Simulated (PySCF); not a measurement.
Positional isomers: styrene silyl+vinyl. All species are isolated molecules in the gas phase. One relaxed conformer stands for each flexible species; it need not be the lowest. Strings in code marks are SMILES.

The LUMO from two functionals at the same geometries (B3LYP-D3(BJ)/def2-SVP), both in PySCF: PBE-D3(BJ)/def2-TZVP and B3LYP-D3(BJ)/def2-TZVP. B3LYP has the VWN-RPA correlation part, as in Gaussian. 

| species | B3LYP-D3(BJ)/def2-TZVP (eV) |
|---|---|
| `[SiH3]c1cc(ccc1)C(C=C)=C` (C–C–C–C torsion 171°, C–C–C–C torsion 126°) | -1.32 |
| `C=C/C([SiH3])=C/c1ccccc1` (C–C–C–Si torsion -10°, C–C–C–C torsion -148°) | -1.79 |
| `C=C/C([SiH3])=C\c1ccccc1` (C–C–C–Si torsion -18°, C–C–C–C torsion 148°) | -1.79 |
| `C=C/C=C/c1cccc([SiH3])c1` (C–C–C–C torsion -180°, C–C–C–C torsion 1°) | -1.85 |

Task: What does PBE-D3(BJ)/def2-TZVP give for each?

Result: 
- `[SiH3]c1cc(ccc1)C(C=C)=C` (C–C–C–C torsion 171°, C–C–C–C torsion 126°): -2.04
- `C=C/C([SiH3])=C/c1ccccc1` (C–C–C–Si torsion -10°, C–C–C–C torsion -148°): -2.45
- `C=C/C([SiH3])=C\c1ccccc1` (C–C–C–Si torsion -18°, C–C–C–C torsion 148°): -2.46
- `C=C/C=C/c1cccc([SiH3])c1` (C–C–C–C torsion -180°, C–C–C–C torsion 1°): -2.50
Over these rows, drawn at random from the members with no instability flagged (it was tested for open shells, ions and some series alone), PBE minus B3LYP-D3(BJ): mean -0.68 eV, from -0.73 eV to -0.65 eV.
